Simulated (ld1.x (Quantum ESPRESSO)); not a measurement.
PBE RRKJ dataset for iridium, scalar-relativistic all-electron reference.

| Quantity | Value |
| --- | --- |
| Element | iridium |
| Generator | ld1.x (Quantum ESPRESSO) 7.5 |
| Type | norm-conserving RRKJ (Kleinman–Bylander form) |
| Functional | PBE |
| Relativity | scalar-relativistic |
| Frozen core | [Kr] 4d10 4f14 5s2 |
| Valence charge | 15 |
| Reference configuration | 5p6 5d7 6s2 6p0 |
| Partial waves | 6s (bound): rc 1.90 bohr; 5d (bound): rc 2.15 bohr; 5p (bound): rc 0.45 bohr |
| Local potential | the p channel |
| Core correction | none |
| rho0 | 0.005 |

**Question.** Does the generator finish with these settings?

**Answer.** No. ld1.x (Quantum ESPRESSO) 7.5 stopped with "compute_chi: n is too large": the Bessel-function wave could not be built (negative determinant in compute_phi), and the routine for χ then failed on it. The 5p radius of 0.45 bohr lies inside the outermost node of the all-electron wave at 0.54 bohr.

Timing: the calculation behind this lasted 0.65 s of wall time on one thread (processor not recorded).
